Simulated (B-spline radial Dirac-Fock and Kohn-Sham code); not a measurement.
X-ray form factors of actinium in several charge states

Method: configuration-average Dirac-Fock orbitals. Computed with a radial finite-basis atomic code.

Configurations: Ac⁴⁰⁺ [Kr] 4d10 4f3; Ac⁴²⁺ [Kr] 4d10 4f1; Ac⁴³⁺ [Kr] 4d10. The first column is f₀ of Ac⁴⁰⁺, the others are differences from it.

| s (Å⁻¹) | Ac⁴⁰⁺ | Δ Ac⁴²⁺ | Δ Ac⁴³⁺ |
| --- | --- | --- | --- |
| 0 | 49.000 | -2.000 | -3.000 |
| 0.1 | 48.766 | -1.978 | -2.968 |
| 0.2 | 48.073 | -1.915 | -2.874 |
| 0.3 | 46.952 | -1.813 | -2.724 |
| 0.4 | 45.449 | -1.679 | -2.526 |
| 0.5 | 43.627 | -1.520 | -2.291 |
| 0.7 | 39.310 | -1.161 | -1.759 |
| 0.9 | 34.597 | -0.800 | -1.221 |
| 1.1 | 30.022 | -0.487 | -0.752 |
| 1.4 | 24.188 | -0.159 | -0.254 |
